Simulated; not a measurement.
The numbers below are computed, except where a source is named.
Species: Np IV. Configuration: [Ar] 3d10 4s(up 1, down 0) 4p6 4d10 4f14 5s2 5p6 5d10 5f5 6s2 6p6 (not the ground configuration). Level of theory: scalar-relativistic Kohn-Sham, PBEsol, spin-polarised, spherical densities, finite nucleus; open shells are filled with parallel spins first (spin-orbit coupling, left out, can overturn this in heavy ions); Fermi nuclear charge, rms radius 5.7436 fm (a radial shooting solver on a logarithmic mesh with Libxc functionals).

Normalised radial functions P(r) = r R(r), r in bohr:

| r | 6s down |
|---|---|
| 0.001744 | 0.0962 |
| 0.002687 | 0.1173 |
| 0.004171 | 0.1327 |
| 0.006477 | 0.1289 |
| 0.01006 | 0.0868 |
| 0.01562 | -0.0092 |
| 0.02425 | -0.1389 |
| 0.03765 | -0.1990 |
| 0.05845 | -0.0408 |
| 0.09076 | 0.2463 |
| 0.1409 | 0.1410 |
| 0.2188 | -0.3522 |
| 0.3398 | -0.0583 |
| 0.5276 | 0.5668 |
| 0.8191 | -0.2293 |
| 1.272 | -1.0164 |
| 1.975 | -0.5848 |
| 3.066 | -0.1007 |
| 4.761 | -0.0039 |

6s down: eigenvalue -72.397 eV, 5 radial nodes at r = 0.0151, 0.0622, 0.160, 0.350, 0.755 bohr, <r> = 1.42 bohr, 90 % of the charge inside 2.02 bohr.

Time and hardware: the run behind this took 0.31 s on one thread (processor not recorded).
